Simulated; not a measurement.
**Molecular dynamics of C2H9BS**

The input (input.yaml):

```yaml
crystal:
  periodic: [false, false, false]
  atoms:
    - { symbol: B, position_ang: [-0.035381, 0.274474, 0.053042] }
    - { symbol: H, position_ang: [-0.124471, -0.276655, 1.229659] }
    - { symbol: C, position_ang: [1.413036, -0.00995, -0.545413] }
    - { symbol: H, position_ang: [1.493883, -1.05776, -0.828066] }
    - { symbol: H, position_ang: [1.58201, 0.579904, -1.442877] }
    - { symbol: H, position_ang: [2.226449, 0.198791, 0.144391] }
    - { symbol: C, position_ang: [-1.400498, 0.021226, -0.730268] }
    - { symbol: H, position_ang: [-1.494956, -1.033824, -0.978657] }
    - { symbol: H, position_ang: [-2.28876, 0.30116, -0.170362] }
    - { symbol: H, position_ang: [-1.413948, 0.577391, -1.664021] }
    - { symbol: S, position_ang: [-0.146925, 2.277912, 0.815372] }
    - { symbol: H, position_ang: [1.137141, 2.461311, 1.097054] }
    - { symbol: H, position_ang: [-0.15738, 0.751117, 1.381748] }
basis:
  gaussian: { orbitals: "6-31G*" }
hamiltonian:
  xc: hf
md:
  timestep: 0.5
  n_steps: 200
  ensemble: nve
  temperature: 100.0
  initial_velocities: maxwell_boltzmann
  seed: 6835
```

Command:

```bash
$ dft run input.yaml --threads 1 --pin off --max-ram 2048MiB --backend cpu --events-out ev --progress --plain --runs-dir out
```

It starts at the highest image of a converged band. Of that band: Neighbouring images differ by up to 1.9 eV, so the band resolves the path poorly. A vibrational analysis at the climbing image gives one clearly imaginary mode, 1514i cm⁻¹: a first-order saddle point.

Output, in part (one step line in 3, the closing report, with atoms numbered from 0):

```
md step     0: t =     0.00 fs  T =   100.0 K  F+E_penalty+E_count = -13689.97432356 eV  E_kin = 0.142186 eV  conserved = -13689.83213756 eV  (34 SCF iters)
md step     3: t =     1.50 fs  T =    77.7 K  F+E_penalty+E_count = -13689.94205643 eV  E_kin = 0.110409 eV  conserved = -13689.83164718 eV  (26 SCF iters)
md step     6: t =     3.00 fs  T =    49.8 K  F+E_penalty+E_count = -13689.90205995 eV  E_kin = 0.070809 eV  conserved = -13689.83125101 eV  (26 SCF iters)
md step     9: t =     4.50 fs  T =    49.9 K  F+E_penalty+E_count = -13689.90261788 eV  E_kin = 0.071009 eV  conserved = -13689.83160839 eV  (26 SCF iters)
md step    12: t =     6.00 fs  T =    52.2 K  F+E_penalty+E_count = -13689.90594495 eV  E_kin = 0.074220 eV  conserved = -13689.83172463 eV  (27 SCF iters)
md step    15: t =     7.50 fs  T =    49.3 K  F+E_penalty+E_count = -13689.90141687 eV  E_kin = 0.070145 eV  conserved = -13689.83127151 eV  (26 SCF iters)
md step    18: t =     9.00 fs  T =    74.0 K  F+E_penalty+E_count = -13689.93674899 eV  E_kin = 0.105259 eV  conserved = -13689.83148992 eV  (26 SCF iters)
md step    21: t =    10.50 fs  T =   111.8 K  F+E_penalty+E_count = -13689.99072397 eV  E_kin = 0.158984 eV  conserved = -13689.83174031 eV  (33 SCF iters)
md step    24: t =    12.00 fs  T =   144.1 K  F+E_penalty+E_count = -13690.03619211 eV  E_kin = 0.204841 eV  conserved = -13689.83135152 eV  (35 SCF iters)
md step    27: t =    13.50 fs  T =   202.0 K  F+E_penalty+E_count = -13690.11846076 eV  E_kin = 0.287245 eV  conserved = -13689.83121615 eV  (31 SCF iters)
md step    30: t =    15.00 fs  T =   298.5 K  F+E_penalty+E_count = -13690.25604601 eV  E_kin = 0.424368 eV  conserved = -13689.83167767 eV  (31 SCF iters)
md step    33: t =    16.50 fs  T =   400.3 K  F+E_penalty+E_count = -13690.40090349 eV  E_kin = 0.569167 eV  conserved = -13689.83173668 eV  (31 SCF iters)
md step    36: t =    18.00 fs  T =   504.4 K  F+E_penalty+E_count = -13690.54850954 eV  E_kin = 0.717142 eV  conserved = -13689.83136789 eV  (31 SCF iters)
md step    39: t =    19.50 fs  T =   635.6 K  F+E_penalty+E_count = -13690.73541753 eV  E_kin = 0.903798 eV  conserved = -13689.83161904 eV  (30 SCF iters)
md step    42: t =    21.00 fs  T =   775.2 K  F+E_penalty+E_count = -13690.93406772 eV  E_kin = 1.102273 eV  conserved = -13689.83179508 eV  (31 SCF iters)
md step    45: t =    22.50 fs  T =   906.3 K  F+E_penalty+E_count = -13691.12025180 eV  E_kin = 1.288598 eV  conserved = -13689.83165365 eV  (31 SCF iters)
md step    48: t =    24.00 fs  T =  1041.0 K  F+E_penalty+E_count = -13691.31177144 eV  E_kin = 1.480163 eV  conserved = -13689.83160888 eV  (31 SCF iters)
md step    51: t =    25.50 fs  T =  1182.5 K  F+E_penalty+E_count = -13691.51339215 eV  E_kin = 1.681380 eV  conserved = -13689.83201245 eV  (31 SCF iters)
md step    54: t =    27.00 fs  T =  1301.8 K  F+E_penalty+E_count = -13691.68299246 eV  E_kin = 1.850932 eV  conserved = -13689.83205999 eV  (30 SCF iters)
md step    57: t =    28.50 fs  T =  1395.1 K  F+E_penalty+E_count = -13691.81550459 eV  E_kin = 1.983634 eV  conserved = -13689.83187059 eV  (31 SCF iters)
md step    60: t =    30.00 fs  T =  1472.6 K  F+E_penalty+E_count = -13691.92601071 eV  E_kin = 2.093779 eV  conserved = -13689.83223214 eV  (31 SCF iters)
md step    63: t =    31.50 fs  T =  1507.4 K  F+E_penalty+E_count = -13691.97553577 eV  E_kin = 2.143284 eV  conserved = -13689.83225188 eV  (31 SCF iters)
md step    66: t =    33.00 fs  T =  1496.8 K  F+E_penalty+E_count = -13691.96025103 eV  E_kin = 2.128275 eV  conserved = -13689.83197612 eV  (30 SCF iters)
md step    69: t =    34.50 fs  T =  1468.9 K  F+E_penalty+E_count = -13691.92036116 eV  E_kin = 2.088582 eV  conserved = -13689.83177915 eV  (34 SCF iters)
md step    72: t =    36.00 fs  T =  1441.6 K  F+E_penalty+E_count = -13691.88176859 eV  E_kin = 2.049819 eV  conserved = -13689.83194935 eV  (32 SCF iters)
md step    75: t =    37.50 fs  T =  1402.5 K  F+E_penalty+E_count = -13691.82600102 eV  E_kin = 1.994141 eV  conserved = -13689.83185970 eV  (31 SCF iters)
md step    78: t =    39.00 fs  T =  1356.7 K  F+E_penalty+E_count = -13691.76062759 eV  E_kin = 1.929108 eV  conserved = -13689.83151957 eV  (31 SCF iters)
md step    81: t =    40.50 fs  T =  1325.6 K  F+E_penalty+E_count = -13691.71660480 eV  E_kin = 1.884833 eV  conserved = -13689.83177190 eV  (32 SCF iters)
md step    84: t =    42.00 fs  T =  1293.1 K  F+E_penalty+E_count = -13691.67037160 eV  E_kin = 1.838568 eV  conserved = -13689.83180355 eV  (32 SCF iters)
md step    87: t =    43.50 fs  T =  1256.7 K  F+E_penalty+E_count = -13691.61849662 eV  E_kin = 1.786913 eV  conserved = -13689.83158330 eV  (32 SCF iters)
md step    90: t =    45.00 fs  T =  1235.5 K  F+E_penalty+E_count = -13691.58823619 eV  E_kin = 1.756674 eV  conserved = -13689.83156229 eV  (31 SCF iters)
md step    93: t =    46.50 fs  T =  1229.7 K  F+E_penalty+E_count = -13691.58040612 eV  E_kin = 1.748519 eV  conserved = -13689.83188669 eV  (31 SCF iters)
md step    96: t =    48.00 fs  T =  1215.7 K  F+E_penalty+E_count = -13691.56037479 eV  E_kin = 1.728612 eV  conserved = -13689.83176321 eV  (30 SCF iters)
md step    99: t =    49.50 fs  T =  1204.9 K  F+E_penalty+E_count = -13691.54469754 eV  E_kin = 1.713255 eV  conserved = -13689.83144290 eV  (31 SCF iters)
md step   102: t =    51.00 fs  T =  1217.4 K  F+E_penalty+E_count = -13691.56290325 eV  E_kin = 1.730931 eV  conserved = -13689.83197273 eV  (32 SCF iters)
md step   105: t =    52.50 fs  T =  1214.0 K  F+E_penalty+E_count = -13691.55810941 eV  E_kin = 1.726119 eV  conserved = -13689.83199068 eV  (32 SCF iters)
md step   108: t =    54.00 fs  T =  1188.6 K  F+E_penalty+E_count = -13691.52175943 eV  E_kin = 1.690070 eV  conserved = -13689.83168972 eV  (32 SCF iters)
md step   111: t =    55.50 fs  T =  1167.3 K  F+E_penalty+E_count = -13691.49143776 eV  E_kin = 1.659765 eV  conserved = -13689.83167252 eV  (26 SCF iters)
md step   114: t =    57.00 fs  T =  1152.7 K  F+E_penalty+E_count = -13691.47090724 eV  E_kin = 1.638987 eV  conserved = -13689.83192046 eV  (34 SCF iters)
md step   117: t =    58.50 fs  T =  1127.7 K  F+E_penalty+E_count = -13691.43511733 eV  E_kin = 1.603462 eV  conserved = -13689.83165485 eV  (25 SCF iters)
md step   120: t =    60.00 fs  T =  1117.2 K  F+E_penalty+E_count = -13691.41965213 eV  E_kin = 1.588524 eV  conserved = -13689.83112821 eV  (26 SCF iters)
md step   123: t =    61.50 fs  T =  1158.1 K  F+E_penalty+E_count = -13691.47832750 eV  E_kin = 1.646647 eV  conserved = -13689.83168022 eV  (26 SCF iters)
md step   126: t =    63.00 fs  T =  1211.9 K  F+E_penalty+E_count = -13691.55499532 eV  E_kin = 1.723117 eV  conserved = -13689.83187814 eV  (31 SCF iters)
md step   129: t =    64.50 fs  T =  1258.8 K  F+E_penalty+E_count = -13691.62153056 eV  E_kin = 1.789827 eV  conserved = -13689.83170344 eV  (26 SCF iters)
md step   132: t =    66.00 fs  T =  1311.6 K  F+E_penalty+E_count = -13691.69665084 eV  E_kin = 1.864872 eV  conserved = -13689.83177917 eV  (26 SCF iters)
md step   135: t =    67.50 fs  T =  1362.3 K  F+E_penalty+E_count = -13691.76908800 eV  E_kin = 1.936991 eV  conserved = -13689.83209733 eV  (32 SCF iters)
md step   138: t =    69.00 fs  T =  1382.5 K  F+E_penalty+E_count = -13691.79776986 eV  E_kin = 1.965696 eV  conserved = -13689.83207357 eV  (32 SCF iters)
md step   141: t =    70.50 fs  T =  1376.5 K  F+E_penalty+E_count = -13691.78866473 eV  E_kin = 1.957153 eV  conserved = -13689.83151147 eV  (31 SCF iters)
md step   144: t =    72.00 fs  T =  1386.7 K  F+E_penalty+E_count = -13691.80333376 eV  E_kin = 1.971687 eV  conserved = -13689.83164643 eV  (31 SCF iters)
md step   147: t =    73.50 fs  T =  1407.7 K  F+E_penalty+E_count = -13691.83338392 eV  E_kin = 2.001581 eV  conserved = -13689.83180270 eV  (31 SCF iters)
md step   150: t =    75.00 fs  T =  1425.1 K  F+E_penalty+E_count = -13691.85812623 eV  E_kin = 2.026357 eV  conserved = -13689.83176952 eV  (30 SCF iters)
md step   153: t =    76.50 fs  T =  1440.9 K  F+E_penalty+E_count = -13691.88063249 eV  E_kin = 2.048823 eV  conserved = -13689.83180922 eV  (30 SCF iters)
md step   156: t =    78.00 fs  T =  1453.0 K  F+E_penalty+E_count = -13691.89795623 eV  E_kin = 2.066018 eV  conserved = -13689.83193814 eV  (31 SCF iters)
md step   159: t =    79.50 fs  T =  1450.8 K  F+E_penalty+E_count = -13691.89479159 eV  E_kin = 2.062815 eV  conserved = -13689.83197670 eV  (31 SCF iters)
md step   162: t =    81.00 fs  T =  1432.2 K  F+E_penalty+E_count = -13691.86806662 eV  E_kin = 2.036355 eV  conserved = -13689.83171168 eV  (34 SCF iters)
md step   165: t =    82.50 fs  T =  1414.8 K  F+E_penalty+E_count = -13691.84347875 eV  E_kin = 2.011705 eV  conserved = -13689.83177372 eV  (30 SCF iters)
md step   168: t =    84.00 fs  T =  1397.7 K  F+E_penalty+E_count = -13691.81907890 eV  E_kin = 1.987315 eV  conserved = -13689.83176377 eV  (30 SCF iters)
md step   171: t =    85.50 fs  T =  1381.5 K  F+E_penalty+E_count = -13691.79604621 eV  E_kin = 1.964251 eV  conserved = -13689.83179516 eV  (31 SCF iters)
md step   174: t =    87.00 fs  T =  1364.0 K  F+E_penalty+E_count = -13691.77138503 eV  E_kin = 1.939466 eV  conserved = -13689.83191898 eV  (31 SCF iters)
md step   177: t =    88.50 fs  T =  1334.8 K  F+E_penalty+E_count = -13691.72980027 eV  E_kin = 1.897864 eV  conserved = -13689.83193658 eV  (32 SCF iters)
md step   180: t =    90.00 fs  T =  1287.9 K  F+E_penalty+E_count = -13691.66317282 eV  E_kin = 1.831195 eV  conserved = -13689.83197787 eV  (32 SCF iters)
md step   183: t =    91.50 fs  T =  1220.8 K  F+E_penalty+E_count = -13691.56765997 eV  E_kin = 1.735862 eV  conserved = -13689.83179838 eV  (32 SCF iters)
md step   186: t =    93.00 fs  T =  1148.3 K  F+E_penalty+E_count = -13691.46433221 eV  E_kin = 1.632698 eV  conserved = -13689.83163415 eV  (25 SCF iters)
md step   189: t =    94.50 fs  T =  1088.0 K  F+E_penalty+E_count = -13691.37841678 eV  E_kin = 1.546976 eV  conserved = -13689.83144111 eV  (24 SCF iters)
md step   192: t =    96.00 fs  T =  1056.6 K  F+E_penalty+E_count = -13691.33376434 eV  E_kin = 1.502294 eV  conserved = -13689.83147078 eV  (26 SCF iters)
md step   195: t =    97.50 fs  T =  1052.4 K  F+E_penalty+E_count = -13691.32794820 eV  E_kin = 1.496349 eV  conserved = -13689.83159896 eV  (26 SCF iters)
md step   198: t =    99.00 fs  T =  1067.1 K  F+E_penalty+E_count = -13691.34876686 eV  E_kin = 1.517257 eV  conserved = -13689.83150997 eV  (26 SCF iters)
md step   200: t =   100.00 fs  T =  1090.0 K  F+E_penalty+E_count = -13691.38141064 eV  E_kin = 1.549844 eV  conserved = -13689.83156714 eV  (34 SCF iters)
Total energy: -13691.38141064 eV, -503.1489864895 hartree
Atom 0 at     0.008713     0.691201    -0.039069 Å, force    -0.709216     2.401784     0.611875 eV/Å
Atom 1 at    -0.527759    -7.195124     6.210069 Å, force     0.027871    -0.251483    -0.249185 eV/Å
Atom 2 at     1.310340     0.232739    -0.606952 Å, force     2.140278    -0.471932    -0.460864 eV/Å
Atom 3 at     1.327663    -0.829232    -0.799047 Å, force     0.409417    -0.145631    -0.210277 eV/Å
Atom 4 at     1.162587     0.764457    -1.553451 Å, force     0.232319    -0.425859    -0.295497 eV/Å
Atom 5 at     2.264485     0.619681    -0.239752 Å, force    -0.349873    -0.417540     0.235075 eV/Å
Atom 6 at    -1.286812     0.237938    -0.708960 Å, force    -1.603673    -0.758760    -0.821157 eV/Å
Atom 7 at    -2.087851    -0.278672    -0.179252 Å, force     0.286218     0.265361     0.217537 eV/Å
Atom 8 at    -1.700727     1.144022    -1.159062 Å, force    -0.311881    -0.372786     0.076985 eV/Å
Atom 9 at    -0.993744    -0.399185    -1.526067 Å, force    -0.234638    -0.396278    -0.362903 eV/Å
Atom 10 at    -0.139078     2.397707     0.589384 Å, force     0.759288     0.385677     1.190848 eV/Å
Atom 11 at     1.131618     2.640825     0.978739 Å, force    -0.618240    -0.064049    -0.181609 eV/Å
Atom 12 at    -0.469721    -7.718608     5.691547 Å, force    -0.027870     0.251495     0.249171 eV/Å
Dipole moment:     0.214777    -0.284643    -0.096362 e Å
```

The run went to its last step. The conserved energy stayed within 0.078 meV per atom of its start (net change 0.044 meV per atom), so the integration is sound. The kinetic energy rose, since the run started high on the potential surface and went downhill. It ends in pieces (C2H7BS + H2), so much of that is their flight and rotation, not heat. A run of 0.1 ps of so small a system gives no equilibrium averages. The orbitals stay closed-shell, which can raise the energy where a bond breaks towards radicals; this wasn't checked here.

Between its relaxed ends the band would form B1–S11, H2–H13 and break B1–H2, S11–H13. These pairs go: B1–S11 2.15 → 1.82 Å, H2–H13 1.04 → 0.74 Å, B1–H2 1.30 → 10.08 Å, S11–H13 1.63 → 11.33 Å. In the last frame they stand as after the step (other bonds may differ from the relaxed reactants and products). Also parted: B1–H13 1.42 → 10.19 Å. It ends as C2H7BS + H2. Pairs count as bonded within 1.25 times the sum of covalent radii (0.12 Å more for H–H).

Last frame:

```xyz
13
Properties=species:S:1:pos:R:3
B 0.009 0.691 -0.039
H -0.528 -7.195 6.210
C 1.310 0.233 -0.607
H 1.328 -0.829 -0.799
H 1.163 0.764 -1.554
H 2.264 0.620 -0.240
C -1.287 0.238 -0.709
H -2.088 -0.279 -0.179
H -1.701 1.144 -1.159
H -0.994 -0.399 -1.526
S -0.139 2.398 0.589
H 1.132 2.641 0.979
H -0.470 -7.719 5.691
```

Time of the run: 5.7 min on 1 thread of Arm Neoverse V1, with other jobs on the host, peak memory 0.15 GiB.
